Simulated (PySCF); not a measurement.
Job file and geometry (Å, from GFN2-xTB) of an NMR shielding run on SMILES C[C](=O)[GeH]1[CH2]N[CH2]1, C4H9GeNO, GIAO PBE0/pcSseg-1 NMR shielding, non-relativistic, gas phase in PySCF; density fitting, a coarse starting grid and PySCF grid level 2 are the driver's defaults:

```
$ OMP_NUM_THREADS=1 python probes_run.py task.json out

{"job": {"kind": "nmr", "xc": "PBE0", "basis": "pcSseg-1"}, "charge": 0, "multiplicity": 1}
C      2.577835    -0.229116     0.618195
C      1.813326    -0.599934    -0.607192
O      2.278734    -1.067636    -1.606229
Ge    -0.229450    -0.270554    -0.562698
C     -1.586262    -0.719330     0.901769
N     -2.293476     0.531228     0.653018
C     -1.264315     1.379043     0.063251
H      2.174373    -0.790370     1.460702
H      2.417925     0.829965     0.818629
H      3.641164    -0.432406     0.506542
H     -0.757568    -0.738483    -1.935350
H     -2.227530    -1.596795     0.849760
H     -1.130590    -0.675198     1.893519
H     -3.028598     0.371641    -0.028202
H     -1.657801     2.116053    -0.633482
H     -0.735366     1.900837     0.863839
```

Q: Write the output of this run.

A: 
```
coarse grid: 60688 points
cycle   1  E = -2363.7352440013  dE =  1.551e-01  |g| = 1.151e+00  |ddm| = 3.684e+00
cycle   2  E = -2363.1952629870  dE =  5.400e-01  |g| = 1.987e+00  |ddm| = 2.256e+00
cycle   3  E = -2363.8822127734  dE = -6.869e-01  |g| = 3.969e-01  |ddm| = 1.838e+00
cycle   4  E = -2363.9093869243  dE = -2.717e-02  |g| = 1.109e-01  |ddm| = 3.059e-01
cycle   5  E = -2363.9111575675  dE = -1.771e-03  |g| = 3.147e-02  |ddm| = 1.150e-01
cycle   6  E = -2363.9114041092  dE = -2.465e-04  |g| = 1.165e-02  |ddm| = 4.776e-02
cycle   7  E = -2363.9114359538  dE = -3.184e-05  |g| = 2.188e-03  |ddm| = 1.389e-02
cycle   8  E = -2363.9114369948  dE = -1.041e-06  |g| = 5.860e-04  |ddm| = 2.721e-03
final grid: 128424 points
cycle   9  E = -2363.9114218496  dE =  9.389e-08  |g| = 1.020e-03  |ddm| = 1.893e-03
cycle  10  E = -2363.9114212286  dE =  6.210e-07  |g| = 2.089e-03  |ddm| = 2.209e-03
cycle  11  E = -2363.9114220561  dE = -8.275e-07  |g| = 1.636e-04  |ddm| = 1.473e-03
cycle  12  E = -2363.9114220615  dE = -5.377e-09  |g| = 1.699e-05  |ddm| = 1.191e-04
cycle  13  E = -2363.9114220615  dE = -5.093e-11  |g| = 6.757e-06  |ddm| = 2.306e-05
converged SCF energy = -2363.9114220615

GIAO shielding tensors (ppm)
atom      isotropic    diamagn.    paramagn.     s11        s22        s33       span
  0 C      145.052     251.454    -106.402    113.107    132.846    189.203     76.097
  1 C      -40.091     255.039    -295.129   -109.792    -93.401     82.922    192.714
  2 O     -431.663     399.833    -831.496  -1137.423   -438.666    281.099   1418.523
  3 Ge    1320.484    2754.926   -1434.441   1096.630   1385.804   1479.019    382.390
  4 C      131.950     251.983    -120.032     83.746    133.734    178.371     94.624
  5 N      203.736     323.560    -119.824    137.780    228.805    244.624    106.844
  6 C      132.038     251.821    -119.783     83.881    133.757    178.476     94.596
  7 H       28.807      29.987      -1.180     25.892     29.743     30.786      4.894
  8 H       28.806      30.156      -1.350     25.883     29.766     30.769      4.885
  9 H       29.294      26.921       2.373     26.358     27.007     34.517      8.159
 10 H       26.008      30.020      -4.012     21.355     22.351     34.318     12.963
 11 H       28.364      30.856      -2.492     24.364     26.130     34.597     10.233
 12 H       27.469      31.218      -3.750     23.846     26.764     31.795      7.948
 13 H       29.414      33.383      -3.969     24.209     28.943     35.088     10.878
 14 H       28.371      30.995      -2.624     24.373     26.135     34.606     10.233
 15 H       27.476      31.295      -3.819     23.854     26.769     31.804      7.950
```

Relativistic effects, spin–orbit coupling among them, are left out; they matter for Ge and for the light atoms bonded to it.

Size and cost of the density-fitted run: 188 basis functions, 64 s wall time on 1 thread of an Arm Neoverse N1, shared host; peak memory 0.98 GiB.
